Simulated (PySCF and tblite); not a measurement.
Results of a calculation; reference values are marked as such.
Stationary points of C$_{4}$H$_{5}$BCl$_{2}$S at GFN2-xTB, in Å:

Structure A

```
 1 C    -2.377    0.909   -0.169
 2 C    -1.235    0.032   -0.267
 3 C    -0.314   -0.734   -0.347
 4 C     0.857   -1.559   -0.441
 5 S     2.394   -0.564   -0.820
 6 B     2.311    0.597    0.634
 7 Cl    3.097    0.204    2.107
 8 Cl    1.437    2.065    0.528
 9 H    -2.134    1.762    0.464
10 H    -3.222    0.374    0.264
11 H    -2.655    1.270   -1.159
12 H     1.048   -2.102    0.486
13 H     0.792   -2.252   -1.279
```

Structure B

```
 1 C    -2.575    0.699    0.099
 2 C    -1.352   -0.053   -0.052
 3 C    -0.355   -0.711   -0.168
 4 C     0.878   -1.436   -0.310
 5 S     2.279   -0.320   -0.813
 6 B     2.508    0.725    0.621
 7 Cl    1.584    0.534    2.077
 8 Cl    3.715    1.965    0.559
 9 H    -2.425    1.507    0.814
10 H    -3.369    0.048    0.463
11 H    -2.874    1.121   -0.860
12 H     1.166   -1.918    0.624
13 H     0.816   -2.170   -1.113
```

The path came from a restrained scan, a climbing-image band and a saddle search at GFN2-xTB; energies are PBE0/pcSseg-1 + D3(BJ)//GFN2-xTB, thermal terms GFN2-xTB.

Which structure is a saddle point, and along which motion?

A: one imaginary mode (67i cm⁻¹ at GFN2-xTB, mostly on Cl8, Cl7, S5), along the rotation about the B6–S5 bond (torsion Cl7–B6–S5–C4 from 2° to 178°, rising).

Give their symmetry and energies above the lowest.

A C1, 13.8 kcal/mol; B C1, 0.0 kcal/mol.

Run time: the run behind this (13 atoms in its input) needed 60 s on one thread of Arm Neoverse V2, with a peak memory of 0.85 GiB. The host was shared with other jobs, which can slow a run.
